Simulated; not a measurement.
Consider the substitution at a C–B bond: `[SiH3]C([SiH3])BCl` + `BO` → `BOC([SiH3])[SiH3]` + `BCl`.

Isolated molecules relaxed with PBE0-D4/def2-TZVP; ΔE leaves out vibrations. CCSD(T)/CBS adds triple-zeta CCSD(T) − MP2 to the extrapolated MP2 energy (def2 sets, frozen cores). This one scheme is used for every species. DFT in def2-TZVPP. B3LYP here is the variant with VWN-RPA as its local correlation; programs differ in this. One conformer a species, not always the lowest.

CCSD(T)/CBS gives +1.63 eV.

Another level gave +1.73 eV. Which?
A. SCS-MP2/def2-TZVPP
B. MP2/def2-TZVPP
C. B3LYP-D4/def2-TZVPP
D. B2PLYP/def2-TZVPP

B. MP2/def2-TZVPP 1.73, SCS-MP2/def2-TZVPP 1.62, B2PLYP 1.55, B3LYP-D4 1.51 eV.

Largest T1 diagnostic among the species: 0.014.

In def2-TZVPP, CCSD(T) changes the Hartree–Fock value by +0.14 eV (the triples alone add +0.01 eV) and MP2 changes it by +0.26 eV. The D4 term adds +0.04 eV with B3LYP and +0.02 eV with PBE0; it sums over pairs of atoms, weighted by their polarisabilities, and B3LYP, whose exchange is more repulsive, gets the larger term.

CCSD(T)/CBS has its own doubt, a few kJ/mol and more with outer-core shells, so smaller differences from it don't rank the levels.

Wall-clock times of runs on species here (4 to 14 atoms): PBE0-D4/def2-TZVPP single point (4 runs), 0.55 to 8 s each; CCSD(T)/def2-TZVPP single point (4 runs), 1.1 s to 17 min each. They ran on 2 to 4 threads of Arm Neoverse N1 or Arm Neoverse V2 (where recorded). Some hosts were shared, and the program was a development build.
